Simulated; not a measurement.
Consider the ligand exchange at the Al–C bond: `B[CH2][AlH][CH3]` + `O[SiH2][SiH3]` → `[CH3][AlH][O][SiH2][SiH3]` + `BC`.

Gas-phase electronic energies from the program, PBE0-D4/def2-TZVP geometries. CCSD(T)/CBS is the MP2 limit (def2-TZVPP, def2-QZVPP) plus CCSD(T) − MP2 in def2-TZVPP, frozen cores. This one scheme is used for every species. DFT in def2-TZVPP. B3LYP here is the variant with VWN-RPA as its local correlation; programs differ in this. Each species was taken in one conformer, which may not be the lowest.

`B[CH2][AlH][CH3]`:

```xyz
12

B    -1.481   -1.136    0.641
C    -1.454   -0.006   -0.353
Al    0.473    0.060   -0.856
C     1.786    0.864    0.333
H    -1.202   -0.946    1.794
H    -1.680   -2.265    0.284
H    -1.961   -0.148   -1.310
H    -1.573    1.008    0.048
H     0.880   -0.485   -2.291
H     2.333    1.672   -0.163
H     2.536    0.120    0.624
H     1.343    1.262    1.249
```

`O[SiH2][SiH3]`:

Cartesian coordinates in Å:
```
O 1.680 1.203 -0.150
Si 0.169 0.905 0.453
Si -0.781 -1.049 -0.437
H 2.350 0.532 -0.019
H 0.193 0.783 1.940
H -0.644 2.093 0.091
H -2.113 -1.295 0.180
H 0.092 -2.221 -0.146
H -0.947 -0.949 -1.912
```

`[CH3][AlH][O][SiH2][SiH3]`:

```xyz
14

C    -0.134   -2.337    0.084
Al    1.452   -1.392   -0.522
O     1.424    0.302   -0.547
Si    0.753    1.769   -0.327
Si   -1.428    1.587    0.527
H    -0.008   -3.422    0.059
H    -0.392   -2.053    1.109
H    -1.001   -2.086   -0.536
H     2.796   -2.070   -1.005
H     1.583    2.568    0.619
H     0.711    2.505   -1.622
H    -2.299    0.818   -0.406
H    -1.424    0.877    1.837
H    -2.031    2.934    0.727
```

`BC`:

```xyz
7

B     0.526    0.246   -0.660
C    -0.336   -0.213    0.541
H     0.956    1.363   -0.719
H     0.725   -0.485   -1.589
H    -0.154    0.322    1.475
H    -1.363    0.057    0.236
H    -0.353   -1.290    0.717
```

```
             level  ΔE (kJ/mol)  difference from CCSD(T)/CBS
            PBE-D4       -114.9                         15.8
         r2SCAN-D4       -127.9                          2.8
           PBE0-D4       -121.7                          9.0
          B3LYP-D4       -136.5                         -5.8
           ωB97X-V       -132.9                         -2.2
           ωB97M-V       -128.9                          1.8
            r2SCAN       -126.9                          3.8
              PBE0       -119.1                         11.6
             B3LYP       -132.7                         -2.0
SCS-MP2/def2-TZVPP       -137.5                         -6.8
   CCSD/def2-TZVPP       -135.8                         -5.1
CCSD(T)/def2-TZVPP       -131.6                         -0.9
     HF/def2-QZVPP       -157.4                        -26.7
    MP2/def2-QZVPP       -132.1                         -1.4
SCS-MP2/def2-QZVPP       -137.4                         -6.7
      HF/CBS(def2)       -157.5                        -26.8
       CCSD(T)/CBS       -130.7                            0
```

Largest T1 diagnostic among the species: 0.012.

The D4 term adds −3.9 kJ/mol with B3LYP and −2.6 kJ/mol with PBE0; it sums over pairs of atoms, weighted by their polarisabilities, and B3LYP, whose exchange is more repulsive, gets the larger term. From PBE to PBE0 (25 % exact exchange), in def2-TZVPP and without D4, ΔE moves by −6.7 kJ/mol. In def2-TZVPP, CCSD(T) changes the Hartree–Fock value by +24.5 kJ/mol (the triples alone add +4.2 kJ/mol) and MP2 changes it by +24.0 kJ/mol.

CCSD(T)/CBS has its own doubt, a few kJ/mol and more with outer-core shells, so smaller differences from it don't rank the levels.

Wall times of runs on species here (7 to 14 atoms): PBE-D4/def2-TZVPP single point (4 runs), 1.4 to 4.3 s each on 2 to 4 threads; r2SCAN-D4/def2-TZVPP single point (4 runs), 1.9 to 8.5 s each on 2 to 4 threads; B97M-V/def2-TZVPP single point (3 runs), 3.1 to 7.5 s each on 2 threads; wB97M-V/def2-TZVPP single point (4 runs), 3.8 to 23 s each on 2 to 4 threads; PBE0-D4/def2-TZVP relaxation (4 runs), 12 s to 2.1 min each on 2 to 4 threads; PBE0-D4/def2-TZVP vibrational analysis (3 runs), 38 to 80 s each on 2 threads. They ran on various AMD EPYC and Arm Neoverse processors (where recorded). Some hosts were shared with other jobs. The program was a development build.
